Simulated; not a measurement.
Nudged elastic band run: BCl₂FH₅N

The input (input.yaml):

```yaml
crystal:
  periodic: [false, false, false]
  atoms:
    - { symbol: B, position_ang: [-0.672712, 0.167876, -0.693823] }
    - { symbol: H, position_ang: [0.146137, 1.012526, -0.962028] }
    - { symbol: Cl, position_ang: [-0.819474, -1.065068, -2.077828] }
    - { symbol: Cl, position_ang: [-2.260442, 0.952789, -0.12664] }
    - { symbol: H, position_ang: [0.91707, -0.113293, 0.838868] }
    - { symbol: "N", position_ang: [-0.069315, -0.640282, 0.593026] }
    - { symbol: H, position_ang: [1.501375, 1.197681, -0.076052] }
    - { symbol: F, position_ang: [1.913419, 0.75285, 0.737698] }
    - { symbol: H, position_ang: [0.086064, -1.660406, 0.357712] }
    - { symbol: H, position_ang: [-0.742021, -0.604572, 1.409166] }
magnetization:
  spin_polarized: true
basis:
  gaussian: { orbitals: STO-3G }
hamiltonian:
  xc: pbe
  dispersion: d4
neb:
  order_check: false
  images: 9
  f_tol: 0.05
  max_iterations: 55
  final_atoms:
    - { symbol: B, position_ang: [-1.28176816, -0.4895211, -0.46566581] }
    - { symbol: H, position_ang: [1.5378939, 2.10329624, -1.02908265] }
    - { symbol: Cl, position_ang: [-1.01275066, -1.16025453, -2.09962548] }
    - { symbol: Cl, position_ang: [-2.48785334, 0.7930792, -0.1613503] }
    - { symbol: H, position_ang: [0.97155798, 0.07693366, 0.67813459] }
    - { symbol: "N", position_ang: [-0.47417837, -0.95078999, 0.61382942] }
    - { symbol: H, position_ang: [1.64947716, 1.63303348, -0.43966597] }
    - { symbol: F, position_ang: [1.82243136, 0.61918048, 0.77707013] }
    - { symbol: H, position_ang: [0.04931085, -1.85737375, 0.52225867] }
    - { symbol: H, position_ang: [-0.77401972, -0.76748269, 1.6041964] }
  initial_path:
    images:
      - { positions_ang: [[-0.672712, 0.167876, -0.693823], [0.146137, 1.012526, -0.962028], [-0.819474, -1.065068, -2.077828], [-2.260442, 0.952789, -0.12664], [0.91707, -0.113293, 0.838868], [-0.069315, -0.640282, 0.593026], [1.501375, 1.197681, -0.076052], [1.913419, 0.75285, 0.737698], [0.086064, -1.660406, 0.357712], [-0.742021, -0.604572, 1.409166]] }
      - { positions_ang: [[-0.68816055, 0.16182007, -0.69831158], [0.19458345, 1.03481094, -0.9448574], [-0.81163492, -1.03517402, -2.08508177], [-2.24524631, 0.96545331, -0.14745342], [0.94281905, -0.10955087, 0.85384982], [-0.07372397, -0.66438432, 0.61439418], [1.43487407, 1.18631513, -0.11697126], [1.89905913, 0.75678341, 0.72032775], [0.0844849, -1.67389944, 0.37886075], [-0.73695385, -0.62207321, 1.42534192]] }
      - { positions_ang: [[-0.7036091, 0.15576414, -0.70280015], [0.2430299, 1.05709589, -0.92768679], [-0.80379585, -1.00528004, -2.09233555], [-2.23005062, 0.97811761, -0.16826684], [0.96856809, -0.10580873, 0.86883164], [-0.07813294, -0.68848664, 0.63576235], [1.36837314, 1.17494926, -0.15789051], [1.88469926, 0.76071683, 0.7029575], [0.0829058, -1.68739288, 0.4000095], [-0.7318867, -0.63957443, 1.44151785]] }
      - { positions_ang: [[-0.71905765, 0.1497082, -0.70728873], [0.29147634, 1.07938083, -0.91051619], [-0.79595677, -0.97538607, -2.09958932], [-2.21485493, 0.99078192, -0.18908025], [0.99431714, -0.1020666, 0.88381346], [-0.0825419, -0.71258896, 0.65713053], [1.30187222, 1.16358339, -0.19880977], [1.8703394, 0.76465024, 0.68558724], [0.08132671, -1.70088633, 0.42115825], [-0.72681955, -0.65707564, 1.45769377]] }
      - { positions_ang: [[-0.7345062, 0.14365227, -0.7117773], [0.33992279, 1.10166577, -0.89334559], [-0.78811769, -0.94549209, -2.10684309], [-2.19965923, 1.00344622, -0.20989367], [1.02006618, -0.09832446, 0.89879528], [-0.08695087, -0.73669128, 0.6784987], [1.23537129, 1.15221753, -0.23972903], [1.85597953, 0.76858366, 0.66821699], [0.07974761, -1.71437977, 0.442307], [-0.7217524, -0.67457685, 1.47386969]] }
      - { positions_ang: [[-0.74995475, 0.13759634, -0.71626588], [0.38836924, 1.12395071, -0.87617498], [-0.78027861, -0.91559811, -2.11409686], [-2.18446354, 1.01611053, -0.23070709], [1.04581523, -0.09458233, 0.9137771], [-0.09135984, -0.7607936, 0.69986688], [1.16887036, 1.14085166, -0.28064828], [1.84161966, 0.77251707, 0.65084674], [0.07816851, -1.72787321, 0.46345575], [-0.71668525, -0.69207806, 1.49004562]] }
      - { positions_ang: [[-0.85631743, 0.01217285, -0.66614586], [0.61827417, 1.31981982, -0.90675652], [-0.82677302, -0.96452939, -2.11120259], [-2.2451415, 0.97150426, -0.21683573], [1.03096378, -0.06027913, 0.8666486], [-0.16792355, -0.79879288, 0.68265939], [1.26499172, 1.23928802, -0.31245182], [1.837782, 0.74184975, 0.67609142], [0.07239698, -1.75377332, 0.47521634], [-0.72815215, -0.70715899, 1.51287578]] }
      - { positions_ang: [[-0.96268011, -0.11325064, -0.61602585], [0.8481791, 1.51568892, -0.93733805], [-0.87326743, -1.01346068, -2.10830831], [-2.30581946, 0.926898, -0.20296437], [1.01611233, -0.02597593, 0.8195201], [-0.24448725, -0.83679215, 0.66545189], [1.36111308, 1.33772438, -0.34425536], [1.83394434, 0.71118243, 0.7013361], [0.06662544, -1.77967343, 0.48697692], [-0.73961904, -0.72223992, 1.53570593]] }
      - { positions_ang: [[-1.06904279, -0.23867412, -0.56590583], [1.07808403, 1.71155803, -0.96791958], [-0.91976184, -1.06239196, -2.10541404], [-2.36649742, 0.88229173, -0.18909301], [1.00126088, 0.00832726, 0.77239159], [-0.32105096, -0.87479143, 0.6482444], [1.45723444, 1.43616075, -0.3760589], [1.83010668, 0.68051512, 0.72658077], [0.06085391, -1.80557353, 0.4987375], [-0.75108593, -0.73732084, 1.55853609]] }
      - { positions_ang: [[-1.17540547, -0.36409761, -0.51578582], [1.30798897, 1.90742713, -0.99850112], [-0.96625625, -1.11132324, -2.10251976], [-2.42717538, 0.83768547, -0.17522165], [0.98640943, 0.04263046, 0.72526309], [-0.39761466, -0.91279071, 0.63103691], [1.5533558, 1.53459711, -0.40786243], [1.82626902, 0.6498478, 0.75182545], [0.05508238, -1.83147364, 0.51049809], [-0.76255282, -0.75240177, 1.58136625]] }
      - { positions_ang: [[-1.28176816, -0.4895211, -0.46566581], [1.5378939, 2.10329624, -1.02908265], [-1.01275066, -1.16025453, -2.09962548], [-2.48785334, 0.7930792, -0.1613503], [0.97155798, 0.07693366, 0.67813459], [-0.47417837, -0.95078999, 0.61382942], [1.64947716, 1.63303348, -0.43966597], [1.82243136, 0.61918048, 0.77707013], [0.04931085, -1.85737375, 0.52225867], [-0.77401972, -0.76748269, 1.6041964]] }
```

Launched with:

```bash
$ dft run input.yaml --threads 1 --pin off --max-ram 2048MiB --backend cpu --events-out ev --progress --plain --runs-dir out
```

Output, in part (warnings, iteration lines, the closing report on the highest movable image, with atoms numbered from 0):

```
NEB end point (image 0): max|allowed force component| = 2.045e-2 eV/Å (the criterion of neb.relax_end_points is 1.000e-2)
NEB end point (image 10): max|allowed force component| = 1.305e-2 eV/Å (the criterion of neb.relax_end_points is 1.000e-2)
NEB iter   1: max|band force component| = 4.718e0 eV/Å  barrier→ = 2.5187 eV  barrier← = 1.1149 eV  Δτ_max = 0.2000 Å  (277 SCF iters)
NEB iter   2: max|band force component| = 1.972e0 eV/Å  barrier→ = 1.9926 eV  barrier← = 0.5887 eV  Δτ_max = 0.2000 Å  (254 SCF iters)
NEB iter   3: max|band force component| = 3.318e0 eV/Å  barrier→ = 2.0905 eV  barrier← = 0.6867 eV  Δτ_max = 0.1002 Å  (244 SCF iters)
NEB iter   4: max|band force component| = 1.215e0 eV/Å  barrier→ = 1.9837 eV  barrier← = 0.5798 eV  Δτ_max = 0.2000 Å  (242 SCF iters)
NEB iter   5: max|band force component| = 1.860e0 eV/Å  barrier→ = 2.0304 eV  barrier← = 0.6265 eV  Δτ_max = 0.0800 Å  (254 SCF iters)
NEB iter   6: max|band force component| = 1.212e0 eV/Å  barrier→ = 1.8295 eV  barrier← = 0.4256 eV  Δτ_max = 0.0827 Å  (240 SCF iters)
NEB iter   7: max|band force component| = 8.469e-1 eV/Å  barrier→ = 1.6602 eV  barrier← = 0.2564 eV  Δτ_max = 0.0722 Å  (230 SCF iters)
NEB iter   8: max|band force component| = 4.476e-1 eV/Å  barrier→ = 1.6196 eV  barrier← = 0.2158 eV  CI = image 4  Δτ_max = 0.0520 Å  (228 SCF iters)
NEB iter   9: max|band force component| = 4.901e-1 eV/Å  barrier→ = 1.6038 eV  barrier← = 0.2000 eV  CI = image 4  Δτ_max = 0.0259 Å  (231 SCF iters)
NEB iter  10: max|band force component| = 2.241e-1 eV/Å  barrier→ = 1.5958 eV  barrier← = 0.1920 eV  CI = image 4  Δτ_max = 0.0142 Å  (215 SCF iters)
NEB iter  11: max|band force component| = 8.222e-2 eV/Å  barrier→ = 1.5931 eV  barrier← = 0.1892 eV  CI = image 4  Δτ_max = 0.0131 Å  (208 SCF iters)
NEB iter  12: max|band force component| = 2.767e-2 eV/Å  barrier→ = 1.5929 eV  barrier← = 0.1891 eV  CI = image 4  Δτ_max = 0.0000 Å  (408 SCF iters)
Total energy: -29654.04414896 eV, -1089.7660222412 hartree
Atom 0 at    -0.921317    -0.160062    -0.542416 Å, force     0.009519     0.017781     0.002942 eV/Å
Atom 1 at     0.573395     1.331575    -0.916035 Å, force     0.008044     0.005811    -0.015386 eV/Å
Atom 2 at    -0.739561    -0.932474    -2.155091 Å, force    -0.000348     0.011969     0.020805 eV/Å
Atom 3 at    -2.204998     1.055385    -0.218373 Å, force    -0.002145    -0.018497    -0.003846 eV/Å
Atom 4 at     1.132584     0.014419     0.848005 Å, force     0.010483     0.003678     0.000442 eV/Å
Atom 5 at    -0.239487    -0.770965     0.601449 Å, force    -0.013954     0.000428    -0.015976 eV/Å
Atom 6 at     1.142780     1.216467    -0.365565 Å, force    -0.001610     0.002592    -0.006651 eV/Å
Atom 7 at     1.910483     0.688980     0.755721 Å, force    -0.010068    -0.011281     0.003782 eV/Å
Atom 8 at     0.077515    -1.765807     0.464489 Å, force     0.000217    -0.005562     0.008264 eV/Å
Atom 9 at    -0.731291    -0.677416     1.527915 Å, force    -0.000138    -0.006919     0.005625 eV/Å
Dipole moment:     0.043915    -0.603184     0.647565 e Å
```

The forces met the threshold. A vibrational analysis at the climbing image gives one clearly imaginary mode, 492i cm⁻¹: a first-order saddle point. The orbitals stay closed-shell, which can raise the energy where a bond breaks towards radicals; this wasn't checked here. Limits of this set-up: minimal basis.

Final band (atoms are numbered from 1 in the order of the input):

```tsv
image	path coordinate (Å)	energy (kJ/mol)	B1–H2 (Å)	H5–N6 (Å)	H2–H7 (Å)
0	0.00	0.0	1.21	1.15	1.63
1	0.29	3.5	1.23	1.17	1.35
2	0.58	57.8	1.48	1.30	1.07
3	0.86	133.1	1.81	1.45	0.90
4	1.15	153.7	2.14	1.60	0.80
5	1.44	147.6	2.48	1.71	0.77
6	1.73	141.5	2.80	1.76	0.76
7	2.02	138.1	3.09	1.77	0.76
8	2.31	136.4	3.36	1.77	0.76
9	2.60	135.7	3.62	1.77	0.76
10	2.89	135.4	3.87	1.77	0.76
```

Time of the run: 5.3 min on 1 thread of Intel(R) Xeon(R) Processor @ 2.70GHz (shared host), peak memory 0.13 GiB.
